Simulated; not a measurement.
All-electron atom: No3+ in [Hg] 5f13 6p4 6d2 (not the ground configuration). Method: Dirac Kohn-Sham, OLYP, spin-unpolarised, spherical densities, finite nucleus; open shells fill j = l - 1/2 first; Fermi nuclear charge, rms radius 5.9 fm (estimated from 0.836 A^(1/3) + 0.57 fm); computed with a radial shooting solver on a logarithmic mesh with Libxc functionals.

Radial electron density D(r) = 4 pi r^2 rho(r):

r (bohr)  D(r) (e/bohr)
0.001676          72.01
0.002271          96.00
0.003078          122.5
0.004171          147.5
0.005653          165.0
0.007662          169.1
0.01047           158.9
0.01419           146.8
0.01923           152.3
0.02606           180.9
0.03531           202.4
0.04786           184.8
0.06538           165.9
0.08861           193.4
0.1201            188.7
0.1628            136.9
0.2206            147.1
0.2989            131.4
0.4051            67.56
0.5535            55.37
0.7501            44.98
1.017             25.62
1.378             12.82
1.867             4.876
2.531             1.313
3.457            0.2519
4.686           0.02850
6.35          0.0009770

D(r) has 5 maxima, at r = 0.00713, 0.0359, 0.102, 0.247, 0.553 bohr, and minima at 0.0155, 0.0633, 0.178, 0.515 bohr, inside which lie 2.13, 10.75, 30.28, 64.31 electrons.

The run behind this took 0.29 s of wall time on one thread (processor not recorded).
